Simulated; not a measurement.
SiC nanocrystals, H-capped: gap (eV) against size, from the program at PBE0-D4/def2-SVP, gas phase, singlets. N counts the atoms other than H and halogen caps. The structures are stationary points that may keep the symmetry of their start.

```csv
species,geometry,N,N^(−1/3),gap (eV)
"C4H16Si6, cut from zinc blende",PBE-D4/def2-SVP,10,0.464,8.21
"C8H24Si9, cut from zinc blende",PBE-D4/def2-SVP,17,0.389,7.33
"C9H28Si13, cut from zinc blende",PBE-D4/def2-SVP,22,0.357,6.87
"C13H30Si13, cut from zinc blende",PBE-D4/def2-SVP,26,0.338,6.98
```

Question: Fit a straight line in N^(−1/3) and predict the value for C16H36Si16, cut from zinc blende (N = 32, PBE-D4/def2-SVP geometry).

Answer: With x = N^(−1/3) and y = gap (eV): mean x = 0.387, mean y = 7.348; Σ(x − x̄)(y − ȳ) = 0.09871, Σ(x − x̄)² = 0.009234; slope b = 10.69, intercept a = ȳ − b·x̄ = 3.211. The residuals of the fitted rows reach 0.16. At x = 0.315 the line gives 3.211 + (10.69 × 0.315) = 6.58; the run gave 6.70, 0.12 more than the line. R² of the fitted rows is 0.95. The intercept, 3.211 eV, is the line's value for infinite size, a rough extrapolation from members this small. The gap is the Kohn–Sham HOMO–LUMO difference.

Timing: 21 timed runs behind this (inputs of 26 to 68 atoms) took 4 s to 1.9 min of wall time each (median 26 s), on 2 to 4 threads of AMD EPYC 7R13 or Arm Neoverse V1, plus one NVIDIA H100 GPU for 15 of the runs. The hosts and some GPUs were shared with other jobs. The program was a development build.
